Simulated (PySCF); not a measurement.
In(Cl)2(Me)(SH2) (CH₅Cl₂InS), SMILES S.[CH3][In]([Cl])[Cl] (of its parts, which are bonded in the computed structure), neutral, multiplicity 1.

Coordinates come from a PBE-D3(BJ)/def2-SVP optimisation. The structure was generated by enumeration; whether it is a known compound was not checked. The def2 effective core potentials stand for the cores of In; spin–orbit coupling is left out.

Method: PBE-D3(BJ)/def2-SVP run with PySCF.

Frequencies are harmonic and unscaled.

```json
[
 {"mode": "1", "ν (cm⁻¹)": "45", "IR (km/mol)": "0.0", "moving atoms (share of kinetic energy)": "H 98 %"},
 {"mode": "2", "ν (cm⁻¹)": "53", "IR (km/mol)": "0.2", "moving atoms (share of kinetic energy)": "S 38 %, Cl 35 %, C 10 %, H 10 %"},
 {"mode": "3", "ν (cm⁻¹)": "79", "IR (km/mol)": "1.0", "moving atoms (share of kinetic energy)": "S 29 %, C 26 %, Cl 22 %, H 14 %, In 9 %"},
 {"mode": "4", "ν (cm⁻¹)": "93", "IR (km/mol)": "2.7", "moving atoms (share of kinetic energy)": "Cl 44 %, C 26 %, H 16 %, In 13 %"},
 {"mode": "5", "ν (cm⁻¹)": "95", "IR (km/mol)": "5.3", "moving atoms (share of kinetic energy)": "Cl 47 %, C 24 %, In 16 %, H 12 %"},
 {"mode": "6", "ν (cm⁻¹)": "116", "IR (km/mol)": "24.6", "moving atoms (share of kinetic energy)": "Cl 43 %, In 26 %, C 11 %, S 11 %, H 9 %"},
 {"mode": "7", "ν (cm⁻¹)": "152", "IR (km/mol)": "6.5", "moving atoms (share of kinetic energy)": "S 71 %, In 16 %, H 10 %"},
 {"mode": "8", "ν (cm⁻¹)": "169", "IR (km/mol)": "20.1", "moving atoms (share of kinetic energy)": "H 86 %"},
 {"mode": "9", "ν (cm⁻¹)": "316", "IR (km/mol)": "25.4", "moving atoms (share of kinetic energy)": "Cl 82 %, In 13 %"},
 {"mode": "10", "ν (cm⁻¹)": "344", "IR (km/mol)": "51.9", "moving atoms (share of kinetic energy)": "Cl 74 %, In 22 %"},
 {"mode": "11", "ν (cm⁻¹)": "411", "IR (km/mol)": "21.4", "moving atoms (share of kinetic energy)": "H 93 %"},
 {"mode": "12", "ν (cm⁻¹)": "466", "IR (km/mol)": "81.3", "moving atoms (share of kinetic energy)": "H 89 %"},
 {"mode": "13", "ν (cm⁻¹)": "496", "IR (km/mol)": "16.2", "moving atoms (share of kinetic energy)": "C 63 %, H 23 %, In 14 %"},
 {"mode": "14", "ν (cm⁻¹)": "702", "IR (km/mol)": "45.0", "moving atoms (share of kinetic energy)": "H 85 %, C 15 %"},
 {"mode": "15", "ν (cm⁻¹)": "716", "IR (km/mol)": "41.8", "moving atoms (share of kinetic energy)": "H 84 %, C 15 %"},
 {"mode": "16", "ν (cm⁻¹)": "1127", "IR (km/mol)": "1.8", "moving atoms (share of kinetic energy)": "H 83 %, C 17 %"},
 {"mode": "17", "ν (cm⁻¹)": "1143", "IR (km/mol)": "0.8", "moving atoms (share of kinetic energy)": "H 97 %"},
 {"mode": "18", "ν (cm⁻¹)": "1378", "IR (km/mol)": "1.6", "moving atoms (share of kinetic energy)": "H 95 %"},
 {"mode": "19", "ν (cm⁻¹)": "1381", "IR (km/mol)": "2.5", "moving atoms (share of kinetic energy)": "H 95 %"},
 {"mode": "20", "ν (cm⁻¹)": "2482", "IR (km/mol)": "78.0", "moving atoms (share of kinetic energy)": "H 97 %"},
 {"mode": "21", "ν (cm⁻¹)": "2619", "IR (km/mol)": "4.0", "moving atoms (share of kinetic energy)": "H 97 %"},
 {"mode": "22", "ν (cm⁻¹)": "2997", "IR (km/mol)": "2.1", "moving atoms (share of kinetic energy)": "H 98 %"},
 {"mode": "23", "ν (cm⁻¹)": "3119", "IR (km/mol)": "0.1", "moving atoms (share of kinetic energy)": "H 90 %, C 10 %"},
 {"mode": "24", "ν (cm⁻¹)": "3123", "IR (km/mol)": "0.5", "moving atoms (share of kinetic energy)": "H 90 %, C 10 %"}
]
```
